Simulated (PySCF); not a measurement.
CH7F2NSi2, SMILES C[SiH2]N[SiH](F)F. Heavy atoms are numbered as in [SiH:1]([F:2])([F:3])[NH:4][SiH2:5][CH3:6]. Hydrogens are named by the atom that carries them.

Geometry: B3LYP-D3(BJ)/def2-SVP. This is a generated structure with no PubChem entry under its InChIKey; it may be hypothetical. One conformer was computed; it need not be the lowest.

All values below come from HF/def2-TZVP (PySCF).

Atomic charges (e), one atom of each kind:

```
atom        meta-Löwdin  Löwdin
----------  -----------  ------
Si1 (SiH)          1.56    0.12
F2                -0.56   -0.06
N4 (NH)           -0.89   -0.22
Si5 (SiH2)         0.93    0.27
C6 (CH3)          -0.58   -0.45
H on Si1          -0.16   -0.05
H on N4            0.24    0.18
H on Si5          -0.16   -0.05
H on C6            0.11    0.12
```

Computed Mayer and Wiberg (Löwdin basis) orders of the bonds:
| bond | Mayer | Wiberg |
|---|---|---|
| Si1–F2 | 0.97 | 1.61 |
| Si1–F3 | 0.97 | 1.61 |
| Si1–N4 | 1.15 | 1.45 |
| N4–Si5 | 0.98 | 1.31 |
| Si5–C6 | 0.98 | 1.21 |
